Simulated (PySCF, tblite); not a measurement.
Isomers of C5H11NOSi2. Computed with GFN2-xTB (tblite): harmonic, unscaled wavenumbers at the GFN2-xTB geometry, gas phase. The method is semi-empirical: single wavenumbers can be off by several per cent or more. Modes of hydrogen on silicon can be 10 to 20 % off. One conformer each.

Electronic energies: PBE0/pcSseg-1 single points on the GFN2-xTB geometries (PySCF, gas phase).

```tsv
SMILES	electronic energy, lowest = 0 (kcal/mol)
C=CC[SiH2][C@@H](C#N)O[SiH3]	38.2
N#CC1(C[SiH2]O[SiH3])CC1	0.0
C#C[Si@@H]([SiH2]N)[C@H](C)C=O	45.1
```

**Question.** How do GFN2-xTB zero-point energies change the relative energies?

**Answer.** 
```tsv
SMILES	ZPE (kcal/mol)	of it from modes above 1550 cm⁻¹	electronic (kcal/mol)	with ZPE, lowest = 0 (kcal/mol)	lowest mode (cm⁻¹)	rings
N#CC1(C[SiH2]O[SiH3])CC1	88.6	45.8	0.0	0.0	18i	1
C=CC[SiH2][C@@H](C#N)O[SiH3]	87.3	48.0	38.2	37.0	26	0
C#C[Si@@H]([SiH2]N)[C@H](C)C=O	89.4	50.8	45.1	45.9	35	0
```

The zero-point energies span 2.1 kcal/mol, from `C=CC[SiH2][C@@H](C#N)O[SiH3]` to `C#C[Si@@H]([SiH2]N)[C@H](C)C=O`. Slightly imaginary modes are left out of the zero-point energy: `N#CC1(C[SiH2]O[SiH3])CC1` 18.3i, 14.5i cm⁻¹. The order is unchanged.

**Question.** And how do the electronic energies of GFN2-xTB itself compare?

**Answer.** `N#CC1(C[SiH2]O[SiH3])CC1` 0.0; `C=CC[SiH2][C@@H](C#N)O[SiH3]` 51.1; `C#C[Si@@H]([SiH2]N)[C@H](C)C=O` 91.6 kcal/mol, lowest = 0. Against the energies above, taken from the same isomer `N#CC1(C[SiH2]O[SiH3])CC1`, the largest difference is 46.5 kcal/mol.

Wall-clock times with 20 atoms in the input: PBE0/pcSseg-1 NMR shielding in PySCF (3 runs), 55 s to 2 min each. They ran on one thread of various Arm Neoverse and Intel Xeon processors. The hosts were shared with other jobs.
